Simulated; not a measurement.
Question: Md72+, 29 electrons, occupied as [Ar] 3d10 4s1. All-electron calculation, scalar-relativistic Kohn-Sham, BLYP, spin-polarised, spherical densities, finite nucleus; open shells are filled with parallel spins first (spin-orbit coupling, left out, can overturn this in heavy ions); Fermi nuclear charge, rms radius 5.89 fm (estimated from 0.836 A^(1/3) + 0.57 fm). Program: a radial shooting solver on a logarithmic mesh with Libxc functionals. Some entries of the table are withheld. Estimate them.

orbital,occ.,eigenvalue (eV),<r> (bohr)
1s up,1,-151247.8,0.01180
1s down,1,-151245.4,0.01180
2s up,1,-33295.90,0.04939
2s down,1,-33294.44,0.04939
2p up,3,-27627.62,0.04735
2p down,3,-27626.26,0.04735
3s up,1,-12029.59,0.1258
3s down,1,-12027.30,0.1258
3p up,3,-10462.65,0.1311
3p down,3,-10460.08,0.1311
3d up,5,-9355.560,0.1191
3d down,5,-9353.290,0.1191
4s up,1,-6025.100,0.2468
4s down,0,-6014.185,0.2470
4p up,0,(1),0.2603
4p down,0,(2),0.2609
5s up,0,-3610.884,0.4091

Answer: 
(1) 4p up eigenvalue (eV): -5431.426
(2) 4p down eigenvalue (eV): -5421.658

The run behind this took 0.17 s on one thread (processor not recorded).
